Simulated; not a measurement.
The input:
Input:
```yaml
crystal:
  periodic: [false, false, false]
  atoms:
    - {symbol: O, position_ang: [-1.61451658, -0.05452517, -1.34850264]}
    - {symbol: S, position_ang: [-0.76357716, 0.12503973, 0.10722068]}
    - {symbol: O, position_ang: [-1.22177043, -1.09330357, 1.16461700]}
    - {symbol: O, position_ang: [-1.04287037, 1.25089662, 0.60975100]}
    - {symbol: C, position_ang: [1.04980830, -0.27432252, -0.19968402]}
    - {symbol: F, position_ang: [1.43361528, 0.04856359, 1.10515833]}
    - {symbol: F, position_ang: [1.68511177, 0.80814209, -0.73853498]}
    - {symbol: F, position_ang: [1.24777922, -1.28221646, -0.36602784]}
    - {symbol: H, position_ang: [-1.91470550, -1.47687182, 0.80562706]}
    - {symbol: H, position_ang: [-1.31942759, 2.16376360, 0.33045682]}
basis:
  gaussian:
    orbitals: 3-21G.json
hamiltonian:
  xc: b3lyp
total_charge: 1
relax: {}
```
The basis file holds 3-21G in the JSON format of the Basis Set Exchange.

**Question.** What does this run give for the total energy at the end of the optimisation, Mulliken (on the basis functions themselves) charges in atom order, number of basis functions?

**Answer.** 
* **total energy at the end of the optimisation**: -26044.8562 eV
* **Mulliken (on the basis functions themselves) charges in atom order**: O1 -0.42, S2 1.28, O3 -0.55, O4 -0.55, C5 0.83, F6 -0.16, F7 -0.16, F8 -0.16, H9 0.44, H10 0.44
* **number of basis functions**: 80

**Question.** Roughly what does it cost on one core?

**Answer.** roughly 80 core-seconds.
